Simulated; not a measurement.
# Extrapolating along a basis family

System: cyclobutene (C$_{4}$H$_{6}$), singlet, at a GFN2-xTB geometry. Level: PBE0/cc-pVDZ. Sums are taken with unrounded values, so a last digit can differ.

The input:
Input:
```yaml
crystal:
  periodic: [false, false, false]
  atoms:
    - {symbol: C, position_ang: [0.00522404, -0.65803470, 0.81160491]}
    - {symbol: C, position_ang: [0.00258559, 0.67078963, 0.80110802]}
    - {symbol: C, position_ang: [-0.00181609, -0.78077129, -0.68679068]}
    - {symbol: C, position_ang: [-0.00489486, 0.76981077, -0.69903932]}
    - {symbol: H, position_ang: [0.01043100, -1.40624811, 1.58354624]}
    - {symbol: H, position_ang: [0.00479724, 1.43111936, 1.56113280]}
    - {symbol: H, position_ang: [-0.89062366, -1.24422161, -1.11243761]}
    - {symbol: H, position_ang: [0.88461218, -1.24076490, -1.12106160]}
    - {symbol: H, position_ang: [0.87971347, 1.22640274, -1.14055069]}
    - {symbol: H, position_ang: [-0.89552237, 1.22294603, -1.13192670]}
basis:
  gaussian:
    orbitals: cc-pVDZ
hamiltonian:
  xc: pbe0
```

The same job in three bases:

| basis | X | SCF energy (Eh) |
|---|---|---|
| cc-pVDZ | 2 | -155.789220 |
| cc-pVTZ | 3 | -155.832477 |
| cc-pVQZ | 4 | -155.843444 |

Task: Estimate the basis-set limit.

Result: For E(X) = E∞ + A exp(-bX) three points give E∞ = E3 - (E3 - E2)²/(E1 + E3 - 2 E2) = -155.843444 - (-0.010966)²/(0.032291) = -155.84717 Eh, so the largest basis still lies 3.7 mEh above this estimate. The second step gains 0.25 of the first. The exponential form is used since the steps shrink steadily here. These limits are estimates from the fitted forms, not computed values.
